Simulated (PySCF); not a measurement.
PySCF input (M06-2X/def2-TZVPD):

```python
from pyscf import gto, scf, dft

mol = gto.M(
    atom='''
    C    -0.55605097    0.18033122    0.03102555
    N     0.60071743   -0.32134114   -0.04481058
    H    -1.42101256   -0.48252082   -0.00491200
    H    -0.76996694    1.24934935    0.13218350
    H     1.32226330    0.40057215    0.00024922
    ''',
    basis='def2-tzvpd',
    charge=0,
    spin=2,
    verbose=4,
)

mf = dft.UKS(mol, xc='m062x').density_fit(auxbasis='def2-universal-jkfit')
mf.grids.level = 4
mf.conv_tol = 1e-9
mf.max_cycle = 100
mf.max_memory = 1500
mf.kernel()
if not mf.converged:
    mf = mf.newton()
    mf.kernel(mf.make_rdm1())
for _ in range(2):
    mo, _, stable, _ = mf.stability(return_status=True)
    if stable:
        break
    mf.kernel(mf.make_rdm1(mo, mf.mo_occ))
mf.analyze()
```

Output:

```
PySCF version 2.14.0

[INPUT] verbose = 4
[INPUT] num. atoms = 5
[INPUT] num. electrons = 16
[INPUT] charge = 0
[INPUT] spin (= nelec alpha-beta = 2S) = 2
[INPUT] symmetry False subgroup None
[INPUT] Mole.unit = angstrom
[INPUT] Symbol           X                Y                Z      unit          X                Y                Z       unit  Magmom
[INPUT]  1 C     -0.556050970000   0.180331220000   0.031025550000 AA   -1.050784044599   0.340776617509   0.058629792364 Bohr   0.0
[INPUT]  2 N      0.600717430000  -0.321341140000  -0.044810580000 AA    1.135191420953  -0.607246747156  -0.084679723683 Bohr   0.0
[INPUT]  3 H     -1.421012560000  -0.482520820000  -0.004912000000 AA   -2.685324557967  -0.911832199201  -0.009282334724 Bohr   0.0
[INPUT]  4 H     -0.769966940000   1.249349350000   0.132183500000 AA   -1.455026641569   2.360928105403   0.249790613186 Bohr   0.0
[INPUT]  5 H      1.322263300000   0.400572150000   0.000249220000 AA    2.498715501564   0.756971656628   0.000470957545 Bohr   0.0

nuclear repulsion = 33.010925090666
number of shells = 41
number of NR pGTOs = 137
number of NR cGTOs = 101
basis = def2-tzvpd
ecp = {}

******** <class 'pyscf.df.df_jk.DFUKS'> ********
method = DFUKS
initial guess = minao
damping factor = 0
level_shift factor = 0
DIIS = <class 'pyscf.scf.diis.CDIIS'>
diis_start_cycle = 1
diis_space = 8
diis_damp = 0
SCF conv_tol = 1e-09
SCF conv_tol_grad = None
SCF max_cycles = 100
direct_scf = False
number electrons alpha = 9  beta = 7
XC library pyscf.dft.libxc version 7.1.2
    S. Lehtola, C. Steigemann, M. J. T. Oliveira, and M. A. L. Marques,  SoftwareX 7, 1–5 (2018)
XC functionals = m062x
    Y. Zhao and D. G. Truhlar,  Theor. Chem. Acc. 120, 215 (2008)
    Y. Zhao and D. G. Truhlar,  Theor. Chem. Acc. 120, 215 (2008)
radial grids:
    Treutler-Ahlrichs [JCP 102, 346 (1995); DOI:10.1063/1.469408] (M4) radial grids

becke partition: Becke, JCP 88, 2547 (1988); DOI:10.1063/1.454033
pruning grids: <function nwchem_prune>
grids dens level: 4
symmetrized grids: False
atomic radii adjust function: <function treutler_atomic_radii_adjust>
small_rho_cutoff = 0
Set gradient conv threshold to 3.16228e-05
tot grids = 103608
******** <class 'pyscf.df.df.DF'> ********
auxbasis = def2-universal-jkfit
init E= -94.7148464050853
  alpha nocc = 9  HOMO = -0.0609580171882129  LUMO = 0.0170284569065411
  beta  nocc = 7  HOMO = -0.381617826699767  LUMO = -0.304224538385576

WARN: HOMO -0.0609580171882129 >= LUMO -0.304224538385576
[...]
  beta  nocc = 7  HOMO = -0.381451808178646  LUMO = -0.129747868293499
  HOMO = -0.170946215962  LUMO = -0.129747868293  gap/eV = 1.12106
Extra cycle  E= -94.4554965038923  delta_E= -8.04e-12  |g|= 1.07e-06  |ddm|= 5.37e-06
converged SCF energy = -94.4554965038923  <S^2> = 2.0079429  2S+1 = 3.0052906
uhf_internal: lowest eigs of H = [0.05726876 0.18367342 0.26141689]
<class 'pyscf.df.df_jk.DFUKS'> wavefunction is stable in the internal stability analysis
**** SCF Summaries ****
Total Energy =                         -94.455496503892306
Nuclear Repulsion Energy =              33.010925090665971
One-electron Energy =                 -191.911438764590883
Two-electron Energy =                   64.445017170032600
Two-electron Coulomb Energy =           77.801967291565674
DFT Exchange-Correlation Energy =      -13.356950121533071
HOMO-LUMO gap [eV] =                     1.121064141784387
**** MO energy ****
                             alpha | beta                alpha | beta
MO #1   energy= -14.8005760112006  | -14.7829606811059  occ= 1 | 1
MO #2   energy= -10.5385374178142  | -10.5334365404857  occ= 1 | 1
MO #3   energy= -1.05651315491578  | -1.00066745830505  occ= 1 | 1
MO #4   energy= -0.728297820674236 | -0.6797239961274   occ= 1 | 1
MO #5   energy= -0.606433141821647 | -0.553375137482831 occ= 1 | 1
MO #6   energy= -0.533589708322907 | -0.467279442379329 occ= 1 | 1
MO #7   energy= -0.462012963999847 | -0.381451808178646 occ= 1 | 1
MO #8   energy= -0.414967363580736 | -0.129747868293499 occ= 1 | 0
MO #9   energy= -0.170946215961656 | 0.0212577104724775 occ= 1 | 0
MO #10  energy= 0.0247812586917533 | 0.0403757051534823 occ= 0 | 0
MO #11  energy= 0.0574257061326671 | 0.0481650250304751 occ= 0 | 0
MO #12  energy= 0.0888332615918786 | 0.0802269984820893 occ= 0 | 0
MO #13  energy= 0.134967766639716  | 0.123812419129388  occ= 0 | 0
MO #14  energy= 0.141394001045107  | 0.131430623031638  occ= 0 | 0
MO #15  energy= 0.149399431468696  | 0.139024522393743  occ= 0 | 0
MO #16  energy= 0.160547425168717  | 0.151159817487819  occ= 0 | 0
MO #17  energy= 0.208207865468441  | 0.18229702192674   occ= 0 | 0
MO #18  energy= 0.230829834902584  | 0.221264607640323  occ= 0 | 0
MO #19  energy= 0.241972292083112  | 0.224190251600408  occ= 0 | 0
MO #20  energy= 0.243161069920607  | 0.230050717730939  occ= 0 | 0
MO #21  energy= 0.248755337928324  | 0.251078540999532  occ= 0 | 0
MO #22  energy= 0.27942412860437   | 0.260784803123222  occ= 0 | 0
MO #23  energy= 0.294044009100609  | 0.279131383776643  occ= 0 | 0
MO #24  energy= 0.316550795214665  | 0.30034796645218   occ= 0 | 0
MO #25  energy= 0.322167300245299  | 0.327301740481913  occ= 0 | 0
MO #26  energy= 0.352240793749123  | 0.327577286023221  occ= 0 | 0
MO #27  energy= 0.365011019696209  | 0.344774468144147  occ= 0 | 0
MO #28  energy= 0.377664813409709  | 0.360799659386435  occ= 0 | 0
MO #29  energy= 0.408207322300351  | 0.371802688301144  occ= 0 | 0
MO #30  energy= 0.413523988979304  | 0.403154091416956  occ= 0 | 0
MO #31  energy= 0.443233043858254  | 0.430664918954053  occ= 0 | 0
MO #32  energy= 0.484555961936469  | 0.451422466856154  occ= 0 | 0
MO #33  energy= 0.490404960249475  | 0.453557197517368  occ= 0 | 0
MO #34  energy= 0.495601274449852  | 0.46374521406126   occ= 0 | 0
MO #35  energy= 0.52168795389114   | 0.507854955011218  occ= 0 | 0
MO #36  energy= 0.537013087968882  | 0.516529076740971  occ= 0 | 0
MO #37  energy= 0.544676049220874  | 0.527194954653134  occ= 0 | 0
MO #38  energy= 0.684785215754031  | 0.67510869502019   occ= 0 | 0
MO #39  energy= 0.695099741123665  | 0.692953996847852  occ= 0 | 0
MO #40  energy= 0.702009227169356  | 0.699514660717445  occ= 0 | 0
MO #41  energy= 0.728741607529184  | 0.715505910068912  occ= 0 | 0
MO #42  energy= 0.758147930151171  | 0.7405972502741    occ= 0 | 0
MO #43  energy= 0.779066392794579  | 0.774220303966175  occ= 0 | 0
MO #44  energy= 0.797923117859569  | 0.792363501089172  occ= 0 | 0
MO #45  energy= 0.863695757904335  | 0.869366578993844  occ= 0 | 0
MO #46  energy= 0.903458004828551  | 0.895814805594678  occ= 0 | 0
MO #47  energy= 0.975179394692283  | 0.983607884864831  occ= 0 | 0
MO #48  energy= 1.0396855821904    | 1.03583440297957   occ= 0 | 0
MO #49  energy= 1.1684908728908    | 1.16894100505815   occ= 0 | 0
MO #50  energy= 1.18885860731385   | 1.1927585681813    occ= 0 | 0
MO #51  energy= 1.33674644633403   | 1.35097934143879   occ= 0 | 0
MO #52  energy= 1.39839771988363   | 1.41797675842947   occ= 0 | 0
MO #53  energy= 1.49606620398213   | 1.51316407513656   occ= 0 | 0
MO #54  energy= 1.50555073882796   | 1.52415222606929   occ= 0 | 0
MO #55  energy= 1.60537466056828   | 1.64370368607153   occ= 0 | 0
MO #56  energy= 1.67687100717121   | 1.6653369025461    occ= 0 | 0
MO #57  energy= 1.74406265970537   | 1.75831201097691   occ= 0 | 0
MO #58  energy= 1.8353672012032    | 1.84127762077692   occ= 0 | 0
MO #59  energy= 1.87098366364025   | 1.87713975195308   occ= 0 | 0
MO #60  energy= 1.93302102885707   | 1.94622376230399   occ= 0 | 0
MO #61  energy= 1.93948858790774   | 1.94912901047871   occ= 0 | 0
MO #62  energy= 1.99884847553125   | 2.01025597835167   occ= 0 | 0
MO #63  energy= 2.10914239331163   | 2.1167581222836    occ= 0 | 0
MO #64  energy= 2.16601928538694   | 2.177819414033     occ= 0 | 0
MO #65  energy= 2.2270906102653    | 2.24431387244334   occ= 0 | 0
MO #66  energy= 2.28009241191479   | 2.29592541951997   occ= 0 | 0
MO #67  energy= 2.38631940103825   | 2.43144195652768   occ= 0 | 0
MO #68  energy= 2.42102691949211   | 2.451183225846     occ= 0 | 0
MO #69  energy= 2.46163789157473   | 2.49211347883169   occ= 0 | 0
MO #70  energy= 2.53630158763692   | 2.55276182304808   occ= 0 | 0
MO #71  energy= 2.70670131331469   | 2.72290380653589   occ= 0 | 0
MO #72  energy= 2.80148689636045   | 2.81068078915732   occ= 0 | 0
MO #73  energy= 2.87563085514245   | 2.89718312738113   occ= 0 | 0
MO #74  energy= 2.90506318144649   | 2.94520281323526   occ= 0 | 0
MO #75  energy= 3.03892151059222   | 3.07964876557179   occ= 0 | 0
MO #76  energy= 3.07104363795512   | 3.10330524659532   occ= 0 | 0
MO #77  energy= 3.07525424914308   | 3.11639516776294   occ= 0 | 0
MO #78  energy= 3.08946907560205   | 3.12974456815647   occ= 0 | 0
MO #79  energy= 3.16056027389229   | 3.22609138245973   occ= 0 | 0
MO #80  energy= 3.27300181847029   | 3.3008693240397    occ= 0 | 0
MO #81  energy= 3.32251140682989   | 3.35033031100471   occ= 0 | 0
MO #82  energy= 3.4584642178447    | 3.49366186034653   occ= 0 | 0
MO #83  energy= 3.57639854849084   | 3.59869569855536   occ= 0 | 0
MO #84  energy= 3.64703490471744   | 3.68024495022593   occ= 0 | 0
MO #85  energy= 3.79793074851853   | 3.82684601712717   occ= 0 | 0
MO #86  energy= 4.1371996029818    | 4.17279171785439   occ= 0 | 0
MO #87  energy= 4.1477071137364    | 4.18143174092375   occ= 0 | 0
MO #88  energy= 4.17650722590097   | 4.21203330212062   occ= 0 | 0
MO #89  energy= 4.40633333622357   | 4.43838267104945   occ= 0 | 0
MO #90  energy= 4.6536495546942    | 4.73080177194755   occ= 0 | 0
MO #91  energy= 4.69924605080346   | 4.75871020576292   occ= 0 | 0
MO #92  energy= 4.76683814267413   | 4.8362795572919    occ= 0 | 0
MO #93  energy= 4.7771965044052    | 4.88487973312273   occ= 0 | 0
MO #94  energy= 5.02473136529487   | 5.09776771861307   occ= 0 | 0
MO #95  energy= 5.15583273818766   | 5.20208368154074   occ= 0 | 0
MO #96  energy= 5.19465112151367   | 5.22302231183657   occ= 0 | 0
MO #97  energy= 5.27914113396106   | 5.33328657075119   occ= 0 | 0
MO #98  energy= 5.40669442993256   | 5.44439391211556   occ= 0 | 0
MO #99  energy= 5.70578240263016   | 5.73275958830445   occ= 0 | 0
MO #100 energy= 22.7026011303985   | 22.7087398191464   occ= 0 | 0
MO #101 energy= 32.2762973749295   | 32.2847886757329   occ= 0 | 0

To work with the spin densities directly, `use mulliken_meta_spin()` only printing them here.
```
